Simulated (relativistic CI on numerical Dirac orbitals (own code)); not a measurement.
**Inner-shell lines of Pm XL**

Method of calculation: Dirac-Coulomb-Breit CI, KLI orbitals optimised for each configuration, QED by a radiative potential, unscaled Slater integrals (own radial code, finite nucleus).

CI space (outside the closed core 2s2 2p6 3s2 3p6): 1s2 3d4, 1s 3d4 4p. Levels of other configurations are missing.

The table holds the strongest lines. The upper levels have an inner-shell vacancy. Auger decay, open to those above the ionisation limit, is not computed, and radiative decays to configurations outside the model are missing too. Absolute energies can be off by a few tenths of a per cent, so close lines can change order. LS names give the leading component, which can be well under half, for lower levels too. Brackets number the levels in order of energy.

| λ (Å) | Upper | Lower | A (s⁻¹) | gA (s⁻¹) |
| --- | --- | --- | --- | --- |
| 0.271564 | 1s 3d4 4p 3G°_5 [116] | 1s2 3d4 3F_4 [4] | 4.29e+14 | 4.72e+15 |
| 0.27156 | 1s 3d4 4p 3F°_4 [125] | 1s2 3d4 5D_3 [5] | 6.23e+14 | 5.61e+15 |
| 0.271555 | 1s 3d4 4p 5F°_5 [175] | 1s2 3d4 5D_4 [7] | 6.57e+14 | 7.23e+15 |
| 0.271553 | 1s 3d4 4p 3H°_5 [196] | 1s2 3d4 3H_5 [10] | 5.48e+14 | 6.03e+15 |
| 0.271552 | 1s 3d4 4p 3H°_4 [187] | 1s2 3d4 3G_3 [9] | 6.51e+14 | 5.86e+15 |
| 0.271551 | 1s 3d4 4p 3H°_6 [206] | 1s2 3d4 3H_6 [11] | 4.90e+14 | 6.37e+15 |
| 0.271549 | 1s 3d4 4p 3I°_6 [200] | 1s2 3d4 3H_5 [10] | 6.23e+14 | 8.10e+15 |
| 0.271549 | 1s 3d4 4p 3I°_7 [208] | 1s2 3d4 3H_6 [11] | 6.48e+14 | 9.72e+15 |
| 0.271547 | 1s 3d4 4p 3H°_5 [238] | 1s2 3d4 3G_4 [13] | 6.44e+14 | 7.09e+15 |
| 0.271546 | 1s 3d4 4p 3F°_4 [245] | 1s2 3d4 3F_3 [14] | 5.38e+14 | 4.85e+15 |
| 0.271546 | 1s 3d4 4p 3G°_5 [291] | 1s2 3d4 3F_4 [19] | 6.45e+14 | 7.09e+15 |
| 0.271545 | 1s 3d4 4p 3G°_5 [270] | 1s2 3d4 3F_4 [17] | 6.59e+14 | 7.25e+15 |
| 0.271541 | 1s 3d4 4p 3G°_4 [242] | 1s2 3d4 3G_4 [13] | 5.50e+14 | 4.95e+15 |
| 0.271536 | 1s 3d4 4p 3H°_6 [314] | 1s2 3d4 1I_6 [21] | 4.12e+14 | 5.36e+15 |
| 0.271535 | 1s 3d4 4p 3I°_7 [315] | 1s2 3d4 1I_6 [21] | 6.40e+14 | 9.60e+15 |
| 0.271534 | 1s 3d4 4p 3F°_4 [340] | 1s2 3d4 1F_3 [26] | 6.34e+14 | 5.70e+15 |
| 0.271531 | 1s 3d4 4p 3G°_5 [380] | 1s2 3d4 3F_4 [32] | 6.38e+14 | 7.02e+15 |
| 0.271528 | 1s 3d4 4p 1H°_5 [363] | 1s2 3d4 1G_4 [30] | 6.52e+14 | 7.17e+15 |
| 0.271525 | 1s 3d4 4p 3G°_5 [322] | 1s2 3d4 1I_6 [21] | 6.01e+14 | 6.61e+15 |
| 0.271517 | 1s 3d4 4p 3F°_4 [384] | 1s2 3d4 3F_4 [32] | 6.34e+14 | 5.70e+15 |

The run behind this needed 0.64 s of wall time on one thread (processor not recorded).
